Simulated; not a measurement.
Reactions of `CN[BH][GeH3]`.

Program: an electronic-structure code. Geometries: PBE0-D4/def2-TZVP. ΔE: electronic, gas phase. CBS: MP2 limit from def2 TZ/QZ plus the TZ coupled-cluster correction, frozen cores. This one scheme is used for every species. For Ge outer-core shells are correlated without core-valence functions, which leaves a few kJ/mol of doubt a bond. Scalar relativity is left out up to krypton. One conformer a species, not always the lowest.

Order these by ΔE at CCSD(T)/CBS, lowest first. (Estimate.)
A. `CN[BH][GeH3]` + `O[SiH3]` → `O[SiH2][BH][GeH3]` + CH₃NH₂
B. `CN[BH][GeH3]` + NH₃ → `CNBN` + GeH₄
C. `CN[BH][GeH3]` + CH₃OH → `C[O][GeH3]` + `BNC`
D. `CN[BH][GeH3]` → `B[CH2][GeH2][NH2]`
E. `CN[BH][GeH3]` + H–F → `CNBF` + GeH₄
F. `CN[BH][GeH3]` + H₂O → `O[BH][GeH3]` + CH₃NH₂
G. `CN[BH][GeH3]` → `BNC` + `[GeH2]`
H. `CN[BH][GeH3]` + H₂O → `CNBO` + GeH₄

E (-1.35 eV), H (-1.14 eV), B (-0.87 eV), C (-0.25 eV), F (+0.26 eV), D (+0.58 eV), G (+1.73 eV), A (+1.83 eV).

Largest T1 diagnostic: 0.013, for `O[BH][GeH3]`.

Wall times of runs on species here: PBE0-D4/def2-TZVP vibrational analysis (15 runs), 0.8 s to 2.6 min each. They ran on 2 to 4 threads of various AMD EPYC, Arm Neoverse and Intel Xeon processors (where recorded). Some shared hosts; development build.
